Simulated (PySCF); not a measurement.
Geometry:
```
atom   x (Å)   y (Å)   z (Å)
 Ag1  -0.777   0.158  -2.468
  P2  -0.512   0.106  -0.063
  C3   0.046  -1.486   0.654
  C4   0.650   1.340   0.637
  H5  -1.671   0.359   0.719
  H6  -0.683  -2.269   0.404
  H7   0.163  -1.430   1.746
  H8   1.008  -1.761   0.197
  H9   1.639   1.194   0.179
 H10   0.303   2.350   0.377
 H11   0.738   1.253   1.730
 H12  -0.901   0.186  -4.111
```

Rapidly exchanging positions averaged, in vacuum, one conformer, scalar relativity only through the core potential. GIAO KT2/pcSseg-1 (def2-TZVP on Ag) shieldings; PBE0-D3(BJ)/def2-SVP geometry; PySCF 2.14.0 with density-fitted response routines.

References, each an isolated molecule treated in the same way: 13C (σref 183.22), 1H (σref 31.18) vs TMS; H3PO4 for 31P (σref 325.43).

```json
{"atoms": "P2", "nucleus": "31P", "count": "1", "δ (ppm)": "-108.4"}
{"atoms": "H6/H7/H8/H9/H10/H11", "nucleus": "1H", "count": "6", "δ (ppm)": "?"}
{"atoms": "H12", "nucleus": "1H", "count": "1", "δ (ppm)": "3.14"}
{"atoms": "H5", "nucleus": "1H", "count": "1", "δ (ppm)": "4.00"}
{"atoms": "C3/C4", "nucleus": "13C", "count": "2", "δ (ppm)": "?"}
```

Q: Complete the table.

A: 
- C3/C4: 8.6 ppm, carbon bonded to P, 3 H
- H6/H7/H8/H9/H10/H11: 1.27 ppm, hydrogen on a carbon bonded to P

Ag is described by an effective core potential, so it has no shielding of its own here; spin–orbit effects on the atoms bonded to it, which can be large, are absent, and the values of these neighbours are rough. Shifts are as computed, not scaled to solution data. Of 1211 compounds with measured shifts, 218 miss one by over three times the rms of a fit or turn the order of signals round; such compounds aren't used in these exercises. Experimental scales use liquid or dissolved standards, which lie at an offset from isolated H3PO4.

Run time: the KT2/pcSseg-1 Ag:def2-TZVP NMR shielding run behind this (12 atoms in its input) took 22 s (wall time) on one thread (processor not recorded).
